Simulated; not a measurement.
`BCB(C)Cl` + H₂Se → `CB(Cl)[SeH]` + `BC`  (ligand exchange at a B–C bond)

Program: an electronic-structure code. Geometries: PBE0-D4/def2-TZVP. ΔE: electronic, gas phase. CCSD(T)/CBS adds triple-zeta CCSD(T) − MP2 to the extrapolated MP2 energy (def2 sets, frozen cores). This one scheme is used for every species. DFT in def2-TZVPP. For Se outer-core shells are correlated without core-valence functions, which leaves a few kJ/mol of doubt a bond. Scalar relativity is left out up to krypton. One conformer a species, not always the lowest.

`BCB(C)Cl`:

Cartesian coordinates in Å:
```
B 0.955 -0.657 1.411
C 1.094 0.335 0.226
B -0.358 0.692 -0.233
C -1.236 -0.223 -1.136
Cl -1.044 2.231 0.307
H 1.211 -0.326 2.531
H 0.548 -1.767 1.218
H 1.527 -0.222 -0.617
H 1.679 1.222 0.469
H -0.858 -1.244 -1.208
H -2.282 -0.243 -0.819
H -1.237 0.201 -2.148
```

H₂Se:

Cartesian coordinates in Å:
```
Se 0.246 -0.509 0.386
H 0.645 0.882 0.145
H -0.891 -0.374 -0.531
```

`CB(Cl)[SeH]`:

Z-matrix (Å, degrees):
```
C
B 1 1.556
H 1 1.095 2 109.5
H 1 1.095 2 109.6 3 115.8
H 1 1.090 2 114.3 3 -122.0
Cl 2 1.762 1 119.5 3 -58.9
Se 2 1.930 1 125.5 3 121.0
H 7 1.469 2 95.5 1 0.1
```

`BC`:

Z-matrix (Å, degrees):
```
C
B 1 1.548
H 1 1.091 2 115.2
H 1 1.105 2 103.3 3 -114.8
H 1 1.091 2 115.2 3 130.4
H 2 1.199 1 120.9 3 -157.0
H 2 1.199 1 120.9 3 26.7
```

```
          level  ΔE (eV)
            PBE    -0.56
CCSD/def2-TZVPP    -0.52
```

Q: What does CCSD(T)/CBS give? (An estimate is asked.)

A: the program gave: -0.55 eV. The listed levels differ from it by -0.01, 0.03 eV.

Largest T1 diagnostic among the species: 0.011.

CCSD(T)/CBS has its own doubt, a few kJ/mol and more with outer-core shells, so smaller differences from it don't rank the levels.

Wall times of runs on species here (3 to 12 atoms): PBE0-D4/def2-TZVPP single point (4 runs), 0.56 to 3.1 s each; PBE0-D4/def2-TZVP relaxation (4 runs), 3.7 to 54 s each; PBE0-D4/def2-TZVP vibrational analysis (3 runs), 4.5 to 99 s each; CCSD(T)/def2-TZVPP single point (4 runs), 1.4 s to 2.7 min each. They ran on 2 to 4 threads of AMD EPYC 7R13 or Arm Neoverse V1 (where recorded). Some hosts were shared, and the program was a development build.
